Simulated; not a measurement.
Values are calculated unless marked as measured or tabulated.
The neon ion Ne2+, 8 electrons, occupied as [He] 2s2 2p4 (the NIST ground configuration).

Level of theory: Dirac Kohn-Sham, RPBE, spin-unpolarised, spherical densities, point nucleus; open shells fill j = l - 1/2 first (a radial shooting solver on a logarithmic mesh with Libxc functionals).

Energy parts (eV):
total: -3447.601
kinetic: 3449.406
electron-nucleus: -7984.607
Hartree: 1393.110
exchange-correlation: -305.509

Orbitals (lengths in bohr, moments of r in powers of bohr):
| orbital | occ. | eigenvalue (eV) | <1/r> |
|---|---|---|---|
| 1s1/2 | 2 | -881.8780 | 9.638 |
| 2s1/2 | 2 | -78.2232 | 1.760 |
| 2p1/2 | 2 | -54.8377 | 1.639 |
| 2p3/2 | 2 | -54.7027 | 1.634 |

The highest occupied level is 2p3/2 at -54.703 eV. Summed over all electrons, <r^2> = 5.047 bohr^2, which gives a Langevin (diamagnetic) susceptibility term of -4 x 10^-6 cm^3/mol. For comparison, the ionisation energy in NIST's Atomic Spectra Database is 63.423 eV (measured). In exact Kohn-Sham theory the highest level is minus the ionisation energy, but local and semilocal functionals leave it too shallow, through self-interaction and a potential that decays too fast; potentials with the right tail come closer. The density falls to 0.001 e/bohr^3 at r = 2.38 bohr.

Beside tabulated values, note that spin-unpolarised runs miss the spin-polarisation part of the exchange energy of open shells.

The calculation behind this took 0.07 s on one thread (processor not recorded).
